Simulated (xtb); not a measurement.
The xtb input:
```
$ xtb mol.xyz --gfn 2 --opt vtight --json

# file mol.xyz
3

Ge     0.02363078    -0.02738726     0.95740629
Cl     1.04453615     1.27159663    -0.46735750
Cl    -0.98913689    -1.27961015    -0.50160639
```

### Question
What does this run give for the total energy at the end of the optimisation, dipole moment, HOMO-LUMO gap?

### Answer

```json
{
  "total_energy_at_the_end_of_the_optimisation": "-11.168151 Ha",
  "dipole_moment": "2.69 D",
  "HOMO-LUMO gap": "3.77 eV"
}
```
